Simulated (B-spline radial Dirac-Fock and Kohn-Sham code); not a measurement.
EELS cross sections of the Cn N3 (4p3/2) edge

System: atomic copernicium, configuration 1s2 2s2 2p6 3s2 3p6 3d10 4s2 4p6 4d10 4f14 5s2 5p6 5d10 5f14 6s2 6p6 6d10 7s2 (predicted ground configuration). Model: the first Born approximation with generalised oscillator strengths from a Dirac-Hartree-Slater potential (longitudinal and transverse terms; continuum final states only, so no white lines or fine structure). Program: a radial B-spline solver. The edge is taken at 2018.8 eV (orbital energy of the model).

Input file task.json (cfg lists n, l and occupation; rrms is the nuclear radius in fm):

```json
{"items": [{
  "Z": 112,
  "q": 0,
  "cfg": [[1, 0, 2], [2, 0, 2], [2, 1, 6], [3, 0, 2], [3, 1, 6], [3, 2, 10], [4, 0, 2], [4, 1, 6], [4, 2, 10], [4, 3, 14], [5, 0, 2], [5, 1, 6], [5, 2, 10], [5, 3, 14], [6, 0, 2], [6, 1, 6], [6, 2, 10], [7, 0, 2]],
  "A": 285,
  "rrms": 6.0716,
  "do": "eels",
  "beams": [[60, 20], [60, 50], [80, 5], [80, 10], [80, 20], [100, 5], [100, 10], [100, 20], [120, 10], [120, 20], [200, 5], [200, 50], [300, 5], [300, 10]]
}]}
```

Launch: `python xray2_run.py task.json out`

Partial cross sections σ(β, Δ) in barn, integrated over a window Δ above the edge and up to the collection semi-angle β, for parallel illumination:

```
E₀ (kV)  β (mrad)  Δ = 25 eV  Δ = 50 eV  Δ = 100 eV  Δ = 200 eV  Δ = 300 eV
     60        20       9.36       19.9        39.7        74.9         105
     60        50       25.0       54.1         111         216         306
     80         5       1.15       2.42        4.77        8.85        12.2
     80        10       3.96       8.37        16.5        30.9        42.9
     80        20          ?          ?           ?           ?           ?
    100         5       1.44       3.03        5.95        11.1        15.3
    100        10       4.68       9.89        19.6        36.6        51.0
    100        20       11.4       24.3        48.6        92.2         130
    120        10       5.30       11.2        22.2        41.6        58.0
    120        20       11.9       25.4        50.9        96.8         136
    200         5       2.82       5.95        11.7        21.8        30.3
    200        50       20.7       45.0        96.1         194         279
    300         5       4.10       8.65        17.1        32.1        44.8
    300        10       8.42       17.9        35.7        67.8        95.7
```

Q: Give the row for 80 kV and 20 mrad.

A: 10.6 b for 25 eV, 22.6 b for 50 eV, 45.2 b for 100 eV, 85.4 b for 200 eV, 120 b for 300 eV.

Values without a named source are computed, but for edge energies of neutral atoms, which are taken from tables.
